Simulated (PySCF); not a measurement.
**How methods differ on the excitation energy of Po²⁺**

Po²⁺ [Xe] 4f14 5d10 6s2 6p2 (3P) → Po²⁺ [Xe] 4f14 5d10 6s1 6p2 7s1 (5P), as a difference of total energies. Computed with PySCF 2.14 in aug-cc-pVTZ-DK3, with the spin-free X2C one-electron Hamiltonian (Gaussian nucleus). Correlated levels: valence: [Xe] 4f14 5d10 frozen. The calculations carry no spin-orbit coupling.

| method | excitation energy (eV) |
| --- | --- |
| UHF | 20.893 |
| MP2 (valence) | 21.536 |
| SCS-MP2 (valence) | 21.855 |
| CCSD (valence) | 21.661 |
| CCSD(T) (valence) | 21.676 |

How much does correlation contribute at CCSD(T) (valence)?

21.676 − (20.893) = 0.783 eV, measured against UHF.

Spin-orbit coupling is strong in these open shells (close to jj coupling). The scalar numbers leave it out and a first-order estimate fails, so it can dominate the gap to the real levels.

The promoted electron is Rydberg-like, and one or two diffuse shells describe it only roughly, which tends to raise the upper state.
